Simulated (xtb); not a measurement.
Computed with xtb with GFN2-xTB.

```
xtb start.xyz --ohess tight --gfn 2 --chrg 0 --uhf 0 --iterations 400

# start.xyz
9

C      1.368294    -0.193246     0.029513
C      0.259761     0.520509     0.058162
C     -1.120607    -0.047042    -0.043534
F     -1.115700    -1.412267    -0.172138
H      1.341494    -1.265035    -0.072522
H      2.339190     0.263732     0.106485
H      0.275024     1.596930     0.160227
H     -1.642687     0.352129    -0.922770
H     -1.704768     0.184292     0.856578
```

Output:

```
[...]
        12        2.0000           -0.4162708             -11.3273 (HOMO)
        13                         -0.2159397              -5.8760 (LUMO)
        14                          0.0463117               1.2602
        15                          0.0918122               2.4983
        16                          0.1412572               3.8438
        17                          0.1583196               4.3081
       ...                                ...                  ...
        21                          0.6116777              16.6446
      -------------------------------------------------------------
                  HL-Gap            0.2003311 Eh            5.4513 eV
             Fermi-level           -0.3161053 Eh           -8.6017 eV


         :::::::::::::::::::::::::::::::::::::::::::::::::::::
         ::                     SUMMARY                     ::
         :::::::::::::::::::::::::::::::::::::::::::::::::::::
         :: total energy             -13.663256027430 Eh    ::
         :: gradient norm              0.000051246821 Eh/a0 ::
         :: HOMO-LUMO gap              5.451287342702 eV    ::
         ::.................................................::
         :: SCC energy               -13.828026643344 Eh    ::
         :: -> isotropic ES            0.014810146271 Eh    ::
         :: -> anisotropic ES          0.000776191333 Eh    ::
         :: -> anisotropic XC          0.002594380997 Eh    ::
         :: -> dispersion             -0.003412275680 Eh    ::
         :: repulsion energy           0.164770615915 Eh    ::
         :: add. restraining           0.000000000000 Eh    ::
         :: total charge              -0.000000000000 e     ::
         :::::::::::::::::::::::::::::::::::::::::::::::::::::

           -------------------------------------------------
          |                Numerical Hessian                |
           -------------------------------------------------
step length          :   0.00500
SCC accuracy         :   0.30000
Hessian scale factor :   1.00000
frozen atoms in %    :   0.00000    0
RMS gradient         :   0.00005
estimated CPU  time      0.00 min
estimated wall time      0.00 min

writing file <hessian>.

 projected vibrational frequencies (cm⁻¹)
eigval :       -0.00    -0.00    -0.00    -0.00     0.00     0.00
eigval :      127.61   251.78   546.59   580.90   898.74   931.24
eigval :      972.82   993.03  1022.24  1108.14  1204.09  1273.19
eigval :     1318.81  1403.78  1428.04  1719.24  2902.56  2920.65
eigval :     3067.40  3112.33  3141.12
           -------------------------------------------------
          |                Property Printout                |
           -------------------------------------------------

    * Orbital Energies and Occupations

         #    Occupation            Energy/Eh            Energy/eV
      -------------------------------------------------------------
         1        2.0000           -0.8043318             -21.8870
         2        2.0000           -0.6420634             -17.4714
         3        2.0000           -0.6133620             -16.6904
         4        2.0000           -0.5632514             -15.3269
         5        2.0000           -0.5461697             -14.8620
         6        2.0000           -0.5444399             -14.8150
         7        2.0000           -0.5244133             -14.2700
         8        2.0000           -0.4901451             -13.3375
         9        2.0000           -0.4623396             -12.5809
        10        2.0000           -0.4620867             -12.5740
        11        2.0000           -0.4409311             -11.9983
        12        2.0000           -0.4162708             -11.3273 (HOMO)
        13                         -0.2159397              -5.8760 (LUMO)
        14                          0.0463117               1.2602
        15                          0.0918122               2.4983
        16                          0.1412572               3.8438
        17                          0.1583196               4.3081
        18                          0.1916395               5.2148
        19                          0.2081953               5.6653
        20                          0.4105964              11.1729
        21                          0.6116777              16.6446
      -------------------------------------------------------------
                  HL-Gap            0.2003311 Eh            5.4513 eV
             Fermi-level           -0.3161053 Eh           -8.6017 eV

     #   Z          covCN         q      C6AA      α(0)
     1   6 C        2.837    -0.081    30.011     8.978
     2   6 C        2.884    -0.039    28.964     8.823
     3   6 C        3.611     0.111    19.239     6.333
     4   9 F        0.784    -0.253    11.794     4.057
     5   1 H        0.926     0.063     2.165     2.301
     6   1 H        0.926     0.045     2.383     2.414
     7   1 H        0.925     0.040     2.444     2.445
     8   1 H        0.924     0.057     2.237     2.339
     9   1 H        0.924     0.057     2.237     2.339

 Mol. C6AA /au·bohr⁶  :        682.448163
 Mol. C8AA /au·bohr⁸  :      14880.083539
 Mol. α(0) /au        :         40.028112

Wiberg/Mayer (AO) data.
largest (>0.10) Wiberg bond orders for each atom

 ---------------------------------------------------------------------------
     #   Z sym  total        # sym  WBO       # sym  WBO       # sym  WBO
 ---------------------------------------------------------------------------
     1   6 C    3.991 --     2 C    1.982     6 H    0.976     5 H    0.973
     2   6 C    3.989 --     1 C    1.982     3 C    1.018     7 H    0.965
     3   6 C    3.904 --     2 C    1.018     9 H    0.957     8 H    0.957
                             4 F    0.940
     4   9 F    1.000 --     3 C    0.940
     5   1 H    0.996 --     1 C    0.973
     6   1 H    0.998 --     1 C    0.976
     7   1 H    0.998 --     2 C    0.965
     8   1 H    0.997 --     3 C    0.957
     9   1 H    0.997 --     3 C    0.957
 ---------------------------------------------------------------------------

Topologies differ in total number of bonds
Writing topology from bond orders to xtbtopo.mol

molecular dipole:
                 x           y           z       tot (Debye)
 q only:        0.091       0.707       0.070
   full:        0.020       0.845       0.080       2.159
molecular quadrupole (traceless):
                xx          xy          yy          xz          yz          zz
 q only:        1.642      -2.614      -1.854      -0.198      -0.289       0.213
  q+dip:        2.920      -3.349      -2.744      -0.209      -0.363      -0.176
   full:        2.272      -3.111      -2.671      -0.230      -0.402       0.399

           -------------------------------------------------
          |                Geometry Summary                 |
           -------------------------------------------------

      molecular mass/u    :       60.0703146
   center of mass at/Å    :       -0.2411963      -0.3716320      -0.0434670
  moments of inertia/u·Å² :        0.2856898E+02   0.8453318E+02   0.1098787E+03
rotational constants/cm⁻¹ :        0.5900677E+00   0.1994203E+00   0.1534204E+00

 * 7 selected distances

     #   Z          #   Z                                           value/Å
     1   6 C        2   6 C                                       1.3187542
     3   6 C        4   9 F                                       1.3712778 (max)
     1   6 C        5   1 H                                       1.0769685
     1   6 C        6   1 H                                       1.0758219 (min)
     2   6 C        7   1 H                                       1.0813568
     3   6 C        8   1 H                                       1.0977072
     3   6 C        9   1 H                                       1.0977073
Molecule has the following symmetry elements: (sigma)
It seems to be the Cs point group

 * 3 distinct bonds (by element types)

   Z      Z             #   av. dist./Å        max./Å        min./Å
   1 H    6 C           5     1.0859124     1.0977073     1.0758219
   6 C    6 C           1     1.3187542     1.3187542     1.3187542
   6 C    9 F           1     1.3712778     1.3712778     1.3712778

           -------------------------------------------------
          |               Frequency Printout                |
           -------------------------------------------------
 projected vibrational frequencies (cm⁻¹)
eigval :       -0.00    -0.00    -0.00    -0.00     0.00     0.00
eigval :      127.61   251.78   546.59   580.90   898.74   931.24
eigval :      972.82   993.03  1022.24  1108.14  1204.09  1273.19
eigval :     1318.81  1403.78  1428.04  1719.24  2902.56  2920.65
eigval :     3067.40  3112.33  3141.12
 reduced masses (amu)
   1: 10.18   2: 10.60   3: 11.54   4: 10.48   5: 15.09   6: 16.74   7:  6.44   8: 13.12
   9:  3.43  10: 10.43  11:  4.21  12: 10.11  13:  4.94  14:  7.38  15:  2.49  16:  9.00
  17:  1.85  18:  3.60  19:  4.45  20:  2.24  21:  1.79  22: 11.22  23:  1.98  24:  1.44
  25:  1.82  26:  1.52  27:  2.11
 IR intensities (km·mol⁻¹)
   1:  1.10   2:  1.30   3:  1.21   4:  0.72   5:  0.81   6:  2.40   7:  5.11   8:  4.21
   9:  2.74  10:  4.87  11:  9.75  12:  4.70  13:  0.15  14: 45.73  15: 25.94  16: 40.60
  17:  3.80  18:  1.81  19:  6.55  20:  0.55  21:  2.94  22:  7.50  23: 28.31  24: 31.71
  25: 29.74  26:  8.29  27: 31.43
 Raman intensities (Ä⁴*amu⁻¹)
   1:  0.00   2:  0.00   3:  0.00   4:  0.00   5:  0.00   6:  0.00   7:  0.00   8:  0.00
   9:  0.00  10:  0.00  11:  0.00  12:  0.00  13:  0.00  14:  0.00  15:  0.00  16:  0.00
  17:  0.00  18:  0.00  19:  0.00  20:  0.00  21:  0.00  22:  0.00  23:  0.00  24:  0.00
  25:  0.00  26:  0.00  27:  0.00
 output can be read by thermo (or use thermo option).
 writing <g98.out> molden fake output.
 recommended (thermochemical) frequency scaling factor: 1.0
           -------------------------------------------------
          |             Thermodynamic Functions             |
           -------------------------------------------------

cs  symmetry found (for desy threshold:  0.10E+00) used in thermo

          ...................................................
          :                      SETUP                      :
          :.................................................:
          :  # frequencies                          21      :
          :  # imaginary freq.                       0      :
          :  linear?                             false      :
          :  only rotor calc.                    false      :
          :  symmetry                               cs      :
          :  rotational number                       1      :
          :  scaling factor                  1.0000000      :
          :  rotor cutoff                   50.0000000 cm⁻¹ :
          :  imag. cutoff                  -20.0000000 cm⁻¹ :
          :.................................................:

    mode    ω/cm⁻¹     T·S(HO)/kcal·mol⁻¹    T·S(FR)/kcal·mol⁻¹   T·S(vib)
   ------------------------------------------------------------------------
       1    127.61    -0.88901 ( 97.70%)    -0.77846 (  2.30%)    -0.88646
       2    251.78    -0.51225 ( 99.84%)    -0.57740 (  0.16%)    -0.51235
   ------------------------------------------------------------------------

   temp. (K)  partition function   enthalpy   heat capacity  entropy
                                   cal/mol     cal/K/mol   cal/K/mol   J/K/mol
 298.15  VIB   3.78                 1144.557      9.001      6.472
         ROT  0.394E+05              888.752      2.981     24.007
         INT  0.149E+06             2033.309     11.982     30.478
         TR   0.450E+27             1481.254      4.968     38.182
         TOT                        3514.5634    16.9505    68.6598   287.2727

       T/K    H(0)-H(T)+PV         H(T)/Eh          T*S/Eh         G(T)/Eh
   ------------------------------------------------------------------------
    298.15    0.560081E-02    0.760516E-01    0.326225E-01    0.434291E-01
   ------------------------------------------------------------------------

         :::::::::::::::::::::::::::::::::::::::::::::::::::::
         ::                  THERMODYNAMIC                  ::
         :::::::::::::::::::::::::::::::::::::::::::::::::::::
         :: total free energy         -13.619826965060 Eh   ::
         ::.................................................::
         :: total energy              -13.663256027430 Eh   ::
         :: zero point energy           0.070450744248 Eh   ::
         :: G(RRHO) w/o ZPVE           -0.027021681878 Eh   ::
         :: G(RRHO) contrib.            0.043429062369 Eh   ::
         :::::::::::::::::::::::::::::::::::::::::::::::::::::

optimized geometry written to: xtbopt.xyz

           -------------------------------------------------
          | TOTAL ENERGY              -13.663256027430 Eh   |
          | TOTAL ENTHALPY            -13.587204469886 Eh   |
          | TOTAL FREE ENERGY         -13.619826965060 Eh   |
          | GRADIENT NORM               0.000051245706 Eh/α |
          | HOMO-LUMO GAP               5.451287323740 eV   |
           -------------------------------------------------

------------------------------------------------------------------------
```

Cost: about 0.18 core-seconds (a rough figure).
